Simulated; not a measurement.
Geometry (Å), basis def2-TZVPD:
```xyz
4

C     -0.62795     0.14456     0.02212
N      0.49296    -0.32649    -0.03155
H     -1.02370     1.16623     0.09804
H      1.34070     0.25181    -0.00989
```

Output of a run of the program:

```
WARN dft: RAYON_NUM_THREADS=1 ignored (pool sized by the plan → 1); use --threads N
Functional definition: r2SCAN0
integrals: 0.01 GiB planned
455 factors; their error is unknown
mean field: 0.26 GiB planned
mean field evaluation 1: about -2552.5238 eV, gradient 2.9e1 eV
mean field evaluation 2: about -2549.8652 eV, gradient 3.8e1 eV
mean field evaluation 4: about -2555.9227 eV, gradient 1.4e0 eV
mean field evaluation 8: about -2555.9419 eV, gradient 9.8e-2 eV
mean field evaluation 16: about -2555.9437 eV, gradient 3.4e-4 eV
mean field -2555.94371027 eV, -93.9291988716 hartree, gradient 7.8e-5 eV, S^2 0.758822; 0 other end points of the search recorded, 0 dependent functions left out
the calculation of the forces begins
reference -2555.94371881 eV, -93.9291991854 hartree; 8, 7 occupied and 84, 85 virtual orbitals, 455 factors
Total energy: -2555.94371881 eV, -93.9291991854 hartree
Atom 0 at    -0.627949     0.144560     0.022118 Å, force     0.366420     0.124790     0.001025 eV/Å
Atom 1 at     0.492955    -0.326485    -0.031552 Å, force    -0.067535     0.058124     0.005215 eV/Å
Atom 2 at    -1.023697     1.166227     0.098044 Å, force     0.027107    -0.135121    -0.009540 eV/Å
Atom 3 at     1.340702     0.251812    -0.009889 Å, force    -0.325991    -0.047793     0.003300 eV/Å
Dipole moment:     0.090045     0.441183     0.027598 e Å
```

Task: Write an input that produces this run.

Result: One answer among several that fit: 
Input:
```yaml
crystal:
  periodic: [false, false, false]
  atoms:
    - {symbol: C, position_ang: [-0.62794851, 0.14455976, 0.02211786]}
    - {symbol: N, position_ang: [0.49295516, -0.32648534, -0.03155171]}
    - {symbol: H, position_ang: [-1.02369726, 1.16622664, 0.09804423]}
    - {symbol: H, position_ang: [1.34070217, 0.25181215, -0.00988943]}
basis:
  gaussian:
    orbitals: def2-TZVPD
hamiltonian:
  xc: {name: r2SCAN0}
magnetization: {spin_polarized: true, initial_magnetization: 1}
output: {forces: true}
```
